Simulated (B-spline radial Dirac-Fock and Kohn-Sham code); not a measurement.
## Binding energies of Pu⁶⁵⁺ at several levels of theory

System: plutonium as Pu⁶⁵⁺, configuration [Ar] 3d10 4s1.

The density-functional columns are spherical, spin-unpolarised Dirac-Kohn-Sham results without Breit or QED terms: −ε is minus the orbital energy of the initial state and ΔSCF the difference of two total energies. The reference in the last column comes from Dirac-Fock energy differences between relaxed states, corrected for Breit and QED terms. All numbers are from a radial atomic solver, in eV; a selection of levels is shown. For the 1s level of heavy atoms much of the gap between ΔSCF and the reference is the Breit and QED part, -792.3 eV here; for other levels the error of the functional can be larger.

```tsv
level	LDA −ε	LDA ΔSCF	Dirac-Fock
K	126015.3	126860.4	126064.6
L1	27069.2	27267.0	27285.8
L2	26325.3	26573.1	26463.9
L3	22043.4	22242.4	22228.0
M2	9398.9	9486.4	9503.4
M3	8358.8	8436.6	8464.4
M4	7846.5	7936.6	7926.7
M5	7633.3	7720.3	7717.5
N1	4871.8	4911.7	4894.3
```

For the outermost level NIST gives 4890 ± 30 eV (theoretical); the differences from it are LDA −ε -18.18, LDA ΔSCF +21.73, Dirac-Fock +4.32 eV.

Values without a named source are computed, but for edge energies of neutral atoms, which are taken from tables.
